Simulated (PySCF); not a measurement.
Spinor energies of Np⁵⁷⁺ (neptunium, charge +57)

Start: [Kr]. Calculated with PySCF 2.14 in an uncontracted even-tempered set (16 s from 9.6 bohr⁻², ratio 2.8; 14 p from 12 bohr⁻², ratio 2.8; 8 d from 22 bohr⁻², ratio 2.8; 4 f from 56 bohr⁻², ratio 3): generalised Hartree-Fock with the X2C-1e Hamiltonian and a Gaussian nucleus; one run each with spin-orbit coupling (SO) switched off, then screened by Boettger's factors.

```csv
spinor shell,electrons,"ε, spin-free (eV)","ε, screened SO (eV)",weight of nominal j (screened SO),"rms radius, screened SO (bohr)"
1s1/2,2,-122692.5,-122607.2,1.000,0.0150
2s1/2,2,-25852.4,-25824.6,1.000,0.0608
2p1/2,2,-22020.8,-25011.1,1.000,0.0509
2p3/2,4,-22020.8,-20963.8,1.000,0.0605
3s1/2,2,-8921.1,-8911.3,1.000,0.154
3p1/2,2,-7834.8,-8554.0,1.000,0.145
3p3/2,4,-7834.8,-7571.1,1.000,0.164
3d3/2,4,-6911.2,-7026.7,1.000,0.141
3d5/2,6,-6911.2,-6827.3,1.000,0.146
4s1/2,2,-4192.8,-4189.4,1.000,0.322
4p1/2,2,-3795.5,-4032.7,1.000,0.313
```

Where does 4p3/2 lie, and what is the 4p spin-orbit splitting (screened SO)?

At -3707.9 eV, 324.80 eV above 4p1/2.

| quantity | spin-free | screened SO |
| --- | --- | --- |
| E (hartree) | -26161.75189 | -26253.33977 |
| M_J | 0 | 0 |
| ⟨J²⟩ | 0.000 | 0.000 |
| ⟨L²⟩ | 0.000 | 0.229 |
| ⟨S²⟩ | 0.000 | 0.229 |

Breit and QED terms are absent; they matter most for the inner s and p1/2 levels.

Densities and radii are taken from the X2C orbitals without a picture-change correction, which distorts them close to the nucleus.

Without spin-orbit coupling the j labels of p, d and f shells carry no meaning; the spin-free column gives the mean over the occupied spinors of each nl shell.
